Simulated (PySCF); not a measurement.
**Computed structure and properties of [WO(CH3)5]−**

System: [WO(CH3)5]− (singlet); start: template (C1). Method: PySCF 2.14.0, RKS PBE, W def2-SVP with ECP60, O def2-SVP, C def2-SVP, H def2-SVP; non-relativistic Hamiltonian with scalar-relativistic core potentials where named; density fitting; no spin-orbit coupling.

Input of the relaxation:

```python
mol = gto.M(atom='''
W      0.02125    -0.00000     0.01867
O      1.15535    -0.00000     1.01497
C     -0.74955     1.33510     1.37297
H     -1.44395     2.00580     0.86697
H     -1.27555     0.79280     2.15867
H      0.06145     1.91580     1.81257
C     -0.74955    -1.33510     1.37297
H     -0.98325    -2.27180     0.86697
H     -0.01695    -1.51950     2.15867
H     -1.65795    -0.92310     1.81257
C      1.56285    -0.00000    -1.33563
H      1.18065     0.26600    -2.32113
H      2.31545     0.72670    -1.02943
H      2.01135    -0.99270    -1.37553
C     -0.74955     1.33510    -1.33563
H     -0.78885     0.87110    -2.32113
H     -1.75515     1.62350    -1.02943
H     -0.11415     2.21980    -1.37553
C     -0.74955    -1.33510    -1.33563
H     -0.32815    -1.13710    -2.32113
H     -0.49655    -2.35010    -1.02943
H     -1.83345    -1.22720    -1.37553''',
    basis={'W': 'def2-SVP', 'O': 'def2-SVP', 'C': 'def2-SVP', 'H': 'def2-SVP'},
    ecp={'W': 'def2-SVP'},
    charge=-1, spin=0)
mf = dft.RKS(mol, xc='PBE')
mf.grids.atom_grid = (50, 194)
mf = mf.density_fit()  # fitting sets: W def2-universal-JKFIT, O def2-universal-JKFIT, C def2-universal-JKFIT, H def2-universal-JKFIT
mf.conv_tol = 1e-08; mf.max_cycle = 55
mf.kernel(dm0)  # dm0: converged density of the start geometry
# quasi-Newton relaxation in Cartesian coordinates to a largest gradient under 0.00045 Eh/bohr, steps kept in the point group
```

Run from Python with OMP_NUM_THREADS=4; the lines above give its settings. Where DIIS fails, smearing, a level shift and second-order steps follow.
It took 8.6 min on 4 threads of Arm Neoverse V1, on a shared host, from the converged density of the start.

Course of the relaxation:

| step | energy above end (eV) | largest force component within the symmetry (eV/Å) |
| --- | --- | --- |
| 0 | 5.1654 | 17.526 |
| 1 | 2.2409 | 2.940 |
| 2 | 1.3181 | 2.535 |
| 3 | 0.6913 | 1.596 |
| 4 | 0.4439 | 0.695 |
| 5 | 0.3645 | 0.316 |
| 6 | 0.3271 | 0.213 |
| 7 | 0.2873 | 0.366 |
| 36 | -0.0001 | 0.029 |
| 37 | -0.0001 | 0.035 |
| 38 | -0.0001 | 0.034 |
| 39 | -0.0001 | 0.031 |
| 40 | 0.0000 | 0.024 |
| 41 | 0.0000 | 0.018 |
(The steps between are left out.)

Relaxed geometry (nearly Cs):

```xyz
22

W     0.1396   -0.0289    0.0805
O     1.6035   -0.1330    0.9943
C    -0.9352    1.3702    1.4626
H    -2.0214    1.4151    1.2218
H    -0.8438    1.0435    2.5207
H    -0.5429    2.4082    1.3856
C    -1.0827   -1.3754    1.3892
H    -0.8116   -2.4439    1.2454
H    -0.9483   -1.1267    2.4641
H    -2.1686   -1.2837    1.1617
C     1.4587   -0.0606   -1.7573
H     0.9535    0.0003   -2.7428
H     2.1739    0.7896   -1.6842
H     2.0513   -1.0031   -1.7331
C    -0.3798    1.7982   -1.1245
H    -0.4587    1.5880   -2.2135
H    -1.3099    2.3137   -0.7982
H     0.4486    2.5323   -1.0057
C    -0.5987   -1.7082   -1.2246
H    -0.6359   -1.4345   -2.3021
H     0.1194   -2.5545   -1.1387
H    -1.5947   -2.1066   -0.9302
```

```
     contact      Å
   W1–O2 (O)  1.729
 W1–C3 (CH3)  2.241
 W1–C7 (CH3)  2.240
W1–C11 (CH3)  2.262
W1–C15 (CH3)  2.249
W1–C19 (CH3)  2.251
```

On the finer grid (75, 302):

```json
{
 "HOMO": "-0.93 eV",
 "LUMO": "2.65 eV",
 "Dipole about the centre of mass": "0.76 D",
 "Set of Mulliken populations of W1 outside the core potential": "s 2.63, p 6.38, d 4.15, f 0.11",
 "D3(BJ) dispersion energy (not in the energies)": "-0.619 eV"
}
```

```
atom  Mulliken (e)  Löwdin (e)  spin (e)
  W1          0.74        0.02      0.00
  O2         -0.31       -0.13      0.00
  C3         -0.29       -0.24      0.00
  H4          0.01        0.03      0.00
  H5          0.01        0.02      0.00
  H6          0.00        0.02      0.00
  C7         -0.29       -0.24      0.00
  H8          0.00        0.02      0.00
  H9          0.01        0.02      0.00
 H10          0.01        0.03      0.00
 C11         -0.27       -0.23      0.00
 H12         -0.01        0.01      0.00
 H13          0.02        0.02      0.00
 H14          0.02        0.02      0.00
 C15         -0.34       -0.25      0.00
 H16          0.01        0.02      0.00
 H17         -0.01        0.01      0.00
 H18          0.02        0.04      0.00
 C19         -0.34       -0.25      0.00
 H20          0.01        0.02      0.00
 H21          0.02        0.04      0.00
 H22          0.00        0.01      0.00
```

No frequency check is given here.

Rigid scan of O along the line from its metal, all other atoms held (where the atom bridges, its other bond changes as well):

distance to O2 (Å), energy (eV) and a bar:
```
     1.43      3.802 ##############################
     1.53      1.388 ###########
     1.63      0.287 ##
     1.73      0.000 
     1.83      0.203 ##
     1.93      0.689 #####
     2.03      1.323 ##########
     2.18      2.381 ###################
```

Taking off one CH3 (charge -1, singlet; the rest: singlet) in vacuum, both parts rigid, costs 5.15 eV; the small basis without counterpoise inflates it.

Rigid scan of CH3 along the line from its metal, all other atoms held (where the atom bridges, its other bond changes as well):

| distance to C3 (Å) | energy (eV) |
| --- | --- |
| 1.94 | 0.737 |
| 2.04 | 0.281 |
| 2.14 | 0.060 |
| 2.24 | 0.000 |
| 2.34 | 0.047 |
| 2.44 | 0.165 |
| 2.64 | 0.509 |
| 2.94 | 1.095 |
| 3.34 | 1.773 |
| 3.84 | 2.360 |

One start shape was tried, so this needn't be the lowest isomer.
